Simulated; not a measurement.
Trial structure: C3H7Al2 (charge +1), drawn as [AlH+][C]1([AlH2])CC1.

```xyz
12

Al     1.2310    -1.8659    -0.1736
Al     1.1719     1.6038    -0.2692
C     -0.9431    -0.1338     0.9508
C     -1.2284    -0.1798    -0.5399
C      0.2109    -0.1428    -0.0436
H      2.0425    -3.2369    -0.2771
H      0.3845     2.8794    -0.8185
H      2.7173     1.7168     0.1154
H     -1.1891     0.8456     1.4141
H     -1.1576    -1.0935     1.4679
H     -1.6041    -1.1662    -0.8863
H     -1.6358     0.7733    -0.9400
```
Charge +1, spin multiplicity 1.

### Question
What does the optimisation end at, by PBE0-D3(BJ)/def2-TZVP, restricted as run?

### Answer
After 19 energy evaluations the energy has fallen by 23.7 kcal/mol and it rearranges. Against the intended bonding: Newly counted as bonds: Al1–Al2 (3.47 → 2.64 Å), Al1–H8 (3.89 → 1.78 Å). The end point (C2v): minimum.

Final geometry:
```xyz
12

Al     1.5776    -1.0599    -0.1408
Al     1.1048     1.5301    -0.2605
C     -1.2369    -0.1968     0.9225
C     -1.4332    -0.2712    -0.5154
C      0.0071     0.0015     0.0126
H      2.4176    -2.3759    -0.1523
H      1.4216     3.0489    -0.4357
H      2.5072     0.4392    -0.3917
H     -1.5841     0.6814     1.4527
H     -1.2635    -1.1120     1.5010
H     -1.5978    -1.2392    -0.9722
H     -1.9203     0.5539    -1.0202
```

Another start of this set ends 19.8 kcal/mol lower at this level (bonds 1 Al–Al, 4 Al–C, 4 Al–H, 2 C–C, 4 C–H; C1). Bonds are judged by distance (1.2 times the sum of covalent radii, 1.32 for bridging hydrogen, 1.5 where pieces are held stiffly; atoms across a flat four-ring of two O, N, S or halogen bridges, and doubly bridged s-block atoms, are not joined).
